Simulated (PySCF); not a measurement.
## What settings do to a single point of [Nd(H2O)4]3+

The sound run of [Nd(H2O)4]3+ (singlet in the valence; each metal's 4f electrons, 3 of them, lie in its core potential, out of spins and levels) uses PySCF 2.14.0, RKS PBE, Nd lcecp-1-SVP with ECP49, O def2-SVP, H def2-SVP; non-relativistic Hamiltonian with scalar-relativistic core potentials where named; density fitting; no spin-orbit coupling, grid (50, 194), threshold 1e-8 Eh and 55 cycles, at the relaxed geometry:

```xyz
13

Nd    0.0000    0.0000    0.0000
O     1.4115    1.3692    1.3039
H     2.2202    1.1064    1.8186
H     1.3492    2.3481    1.4653
O    -1.4112   -1.3041    1.3692
H    -1.3495   -1.4650    2.3480
H    -2.2202   -1.8186    1.1064
O     1.4115   -1.3692   -1.3039
H     1.3492   -2.3481   -1.4653
H     2.2202   -1.1064   -1.8186
O    -1.4112    1.3041   -1.3692
H    -2.2202    1.8186   -1.1064
H    -1.3495    1.4650   -2.3480
```

There Nd1 has a Mulliken charge of 1.62 e and the dipole about the centre of mass is 0.00 D. Each run below changes one thing and starts from free metal ions and neutral atoms unless it says otherwise; with 55 cycles, smearing, a level shift and second-order steps follow where DIIS fails, and their cycles count. Energy shifts count from the sound run. On f atoms grids over 110 angular points are at least (60, 302).

| change | outcome | cycles | energy shift (eV) | largest force component (eV/Å) | charge on Nd1 (e) | dipole about the centre of mass (D) |
| --- | --- | --- | --- | --- | --- | --- |
| O5 put 1.1 Å from Nd1, limit 70 cycles | converged | 22 | 50.88 | 121.21 | 0.66 | 1.63 |
| grid (30, 86) | converged | 10 | 0.16 | 0.04 | 1.62 | 0.00 |
| all coordinates × 0.94 | converged | 10 | 1.20 | 3.29 | 1.51 | 0.00 |
| threshold 0.001 | converged | 6 | 0.0006 | 0.02 | 1.61 | 0.01 |

Problem. How does the run with this change end: start from the bare core Hamiltonian, limit 79 cycles?

Solution. outcome converged, cycles 13, energy shift (eV) 0.0000, largest force component (eV/Å) 0.01, charge on Nd1 (e) 1.62, dipole about the centre of mass (D) 0.00.

Unsound on purpose, so not properties of the compound: O5 put 1.1 Å from Nd1, limit 70 cycles.

Forces carry noise of the integration grid, about 0.01 to 0.03 eV/Å.

An lcecp potential fixes the number of 4f electrons, so in runs with it no electron can move into or out of that shell.

Timing: 7 timed runs behind this (inputs of 13 atoms) needed 6.6 s to 2.2 min of wall time each (median 10 s), on 2 threads of Arm Neoverse V1. The hosts were shared with other jobs, which can slow a run.
